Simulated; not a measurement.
Input (CCSD(T)/cc-pwCVTZ): A basis named .json is the Basis Set Exchange file of that set.

Input:
```yaml
crystal:
  periodic: [false, false, false]
  atoms:
    - {symbol: Cl, position_ang: [-1.70065562, -0.32158786, 0.05694345]}
    - {symbol: Si, position_ang: [0.00102501, 0.63883195, -0.00618000]}
    - {symbol: Cl, position_ang: [1.69961322, -0.32808452, -0.05065858]}
    - {symbol: H, position_ang: [0.00337071, 2.10078307, -0.02032277]}
basis:
  gaussian:
    orbitals: cc-pwCVTZ.json
total_charge: 1
magnetization: {spin_polarized: false}
correlation: {method: ccsd_t, electrons: outside_noble_gas}
```

End of the output:

```
15 core orbitals not correlated
reference -32881.26108161 eV, -1208.3640570299 hartree; 9, 9 occupied and 167, 167 virtual orbitals, 1121 factors
second order -12.95270744 eV of doubles, -0.00000000 eV of singles
coupled cluster: 1.02 GiB planned
cycle   1  -13.61511555 eV  change   -6.6e-1 eV  update   7.7e-2
cycle   2  -13.92990313 eV  change   -3.1e-1 eV  update   2.3e-2
cycle   3  -13.99853317 eV  change   -6.9e-2 eV  update   1.3e-2
cycle   4  -13.98916599 eV  change    9.4e-3 eV  update   3.6e-3
cycle   5  -13.98823358 eV  change    9.3e-4 eV  update   1.4e-3
cycle   6  -13.98833341 eV  change   -1.0e-4 eV  update   4.1e-4
cycle   7  -13.98828164 eV  change    5.2e-5 eV  update   1.2e-4
cycle   8  -13.98833328 eV  change   -5.2e-5 eV  update   3.8e-5
cycle   9  -13.98833633 eV  change   -3.1e-6 eV  update   1.1e-5
perturbative correction -0.64086922 eV, -0.0235515096 hartree
Total energy: -32895.89028717 eV, -1208.9016704181 hartree
```
